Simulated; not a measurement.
Task: Valence configurations of Np3+ (all share [Rn]). Calculated with a radial shooting solver on a logarithmic mesh with Libxc functionals: scalar-relativistic Kohn-Sham, PBE, spin-polarised, spherical densities, point nucleus; open shells are filled with parallel spins first (spin-orbit coupling, left out, can overturn this in heavy ions). Order these by energy: 5f3.5 6d0.5; 5f2 7s1 7p1; 5f1 6d1 7s1 7p1; 5f3 7s1; 5f1 6d1 7p2; 5f3 7p1; 5f2 7p2; 5f2 7s2; 5f4; 5f3.5 7p0.5.

Result: From the lowest, in eV above it: 5f4 0.000; 5f3.5 6d0.5 2.801; 5f3.5 7p0.5 6.315; 5f3 7s1 7.220; 5f3 7p1 13.744; 5f2 7s2 18.999; 5f2 7s1 7p1 25.098; 5f2 7p2 32.115; 5f1 6d1 7s1 7p1 37.329; 5f1 6d1 7p2 44.777. NIST lists [Rn] 5f4 as the ground configuration; this level of theory agrees among the configurations tried. The energies are those of spherical high-spin densities, not of single terms.

Time and hardware: 10 timed runs behind this took 0.36 to 0.38 s of wall time each (median 0.37 s), on one thread (processor not recorded).
